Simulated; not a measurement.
`[F][GeH]1[CH2][O]1` + H₂O → `[OH][GeH]1[CH2][O]1` + H–F at 298.15 K and 1 bar (formal hydrolysis of a Ge–F bond).

Program: an electronic-structure code. Geometries: PBE0-D4/def2-TZVP. ΔE: electronic, gas phase. CCSD(T)/CBS adds triple-zeta CCSD(T) − MP2 to the extrapolated MP2 energy (def2 sets, frozen cores). This one scheme is used for every species. For Ge outer-core shells are correlated without core-valence functions, which leaves a few kJ/mol of doubt a bond. Scalar relativity is left out up to krypton. One conformer a species, not always the lowest.

```csv
species,CCSD(T)/CBS energy (Eh),H − E (kJ/mol),S (J/(mol·K))
`[F][GeH]1[CH2][O]1`,-2290.91779,120.5,301.5
H₂O,-76.37941,66.4,188.7
`[OH][GeH]1[CH2][O]1`,-2266.89182,151.8,312.4
H–F,-100.39570,33.5,173.6
```

H − E and S are ideal-gas, rigid-rotor, harmonic terms from PBE0-D4/def2-TZVP, for one conformer and one mirror image of each species. 1 Eh = 2625.50 kJ/mol, R = 8.31446 J/(mol·K).

**Question.** By hand: ΔE, ΔH, ΔS and ΔG.

**Answer.** ΔE = (-2266.89182) + (-100.39570) − (-2290.91779) − (-76.37941) = 0.00968 Eh = 25.4 kJ/mol. Δ(H − E) = 151.8 + 33.5 − 120.5 − 66.4 = -1.6, so ΔH = 23.8 kJ/mol. ΔS = 312.4 + 173.6 − 301.5 − 188.7 = -4.2 J/(mol·K). ΔG = 23.8 − 298.15 × (-4.2)/1000 = 25.1 kJ/mol.

**Question.** By hand: the equilibrium constant, and the temperature at which ΔG would vanish if ΔH and ΔS stayed fixed.

**Answer.** log₁₀ K = −ΔG/(RT ln 10) = -4.4. ΔH and −TΔS have one sign here, so there is no such temperature.

The number of gas molecules stays the same, so ΔS is small and ΔH decides. A doubt of 5 kJ/mol in ΔE shifts log₁₀ K by 0.9 here. Other conformers and mirror images would add mixing entropy, several J/(mol·K) or more a flexible species. These are equilibria of isolated gas molecules and say nothing of rates. Largest T1 diagnostic: 0.014 (customary marks: 0.02 for closed shells, 0.045 for open ones).

ΔS is within the doubt of such terms, so its sign, and with it that verdict, could turn.

Wall-clock times of runs on species here (2 to 8 atoms): PBE0-D4/def2-TZVP relaxation (4 runs), 0.76 to 68 s each; PBE0-D4/def2-TZVP vibrational analysis (4 runs), 0.8 s to 2.4 min each. They ran on 2 threads of Arm Neoverse V1 or Arm Neoverse V2 (where recorded). Some hosts were shared with other jobs. The program was a development build.
